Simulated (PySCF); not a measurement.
Simulated 1H ENDOR lines of a doublet radical (isotropic, first order, 349.0 mT).

Class means under 0.5 MHz are left out. Line positions in MHz: 3.19, 14.35, 14.63, 15.37, 26.53, 44.35.

Problem. What is the proton Larmor frequency at this field?

Solution. νH = 5.58569 × 7.62259 MHz/T × 0.3490 T = 14.86 MHz.

Problem. Which couplings do the lines give?

Solution. For S = 1/2 in fast tumbling each set of equivalent nuclei gives two lines, ν± = |νn ± a/2| to first order, with νn = g_N μN B/h and μN/h = 7.62259 MHz/T. A pair with |a| < 2νn is centred on νn and split by |a|; one with |a| > 2νn is centred on |a|/2 and split by 2νn.

| lower line | upper line | centred on | \|a\| (MHz) |
| --- | --- | --- | --- |
| 14.63 | 44.35 | \|a\|/2 | 58.98 |
| 3.19 | 26.53 | νn | 23.35 |
| 14.35 | 15.37 | νn | 1.01 |

C3H5O2Si (doublet state).
Numbering: `[O:1]=[C:2]1[O:3][CH2:4][CH2:5][SiH:6]1` (hydrogens: H7, H8 on C4; H9, H10 on C5; H11 on Si6)

Geometry (GFN2-xTB, Å), atoms numbered from 1 in this order:
```xyz
11
C3H5O2Si angstrom
O      2.7915   -0.3778    0.4527
C      1.6242   -0.2038    0.2109
O      0.7904   -1.2450    0.0073
C     -0.6042   -0.9581   -0.0225
C     -0.9304    0.4735   -0.4599
Si     0.6817    1.4227   -0.0685
H     -0.9914   -1.1417    0.9878
H     -1.0386   -1.7029   -0.6935
H     -1.1755    0.4940   -1.5218
H     -1.8044    0.8360    0.0768
H      0.6621    2.4056    1.0048
```

Problem. This is the radical. Which protons give which coupling, and how does each split the EPR lines?

Solution. 59.0 MHz (computed sign +): H11, 1 bond from Si6, a 1:1 doublet of 2.103 mT; 23.3 MHz (computed sign +): H9/H10, 2 bonds from Si6, a 1:2:1 triplet of 0.833 mT; 1.0 MHz (computed sign +): H7/H8, 3 bonds from Si6, a 1:2:1 triplet of 0.036 mT. To first order the positions of ENDOR lines don't depend on how many nuclei share a coupling.

Computed, not measured: PySCF 2.14.0, UKS B3LYP, pcH-1 on C H O Si, non-relativistic, mean-field spin-orbit, GIAO. One conformer (not necessarily the lowest) at the GFN2-xTB geometry, without solvent, vibrations or thermal averaging. Couplings are sensitive to structure, and on GFN2-xTB geometries they can be far from those on DFT ones, by a factor of two or more for some ions and for spin on atoms past the first row. Stability of the SCF solution: not tested.

Nuclei that the bonding pattern makes equivalent are averaged, as if the motion that swaps them (rotation, inversion, ring flip) were fast. The 1H value of +23.3 MHz is a mean of couplings from 16.8 to 29.9 MHz in this one geometry, not an average over conformers.

The largest Mulliken spin population is on Si6 (+0.94). The angles at Si6 add up to 328.1°, so it is pyramidal.

Run time: the PySCF run behind this (11 atoms in its input) took 43 s of wall time on one thread of Arm Neoverse V1, with a peak memory of 0.72 GiB. The host was shared with other jobs, which can slow a run.
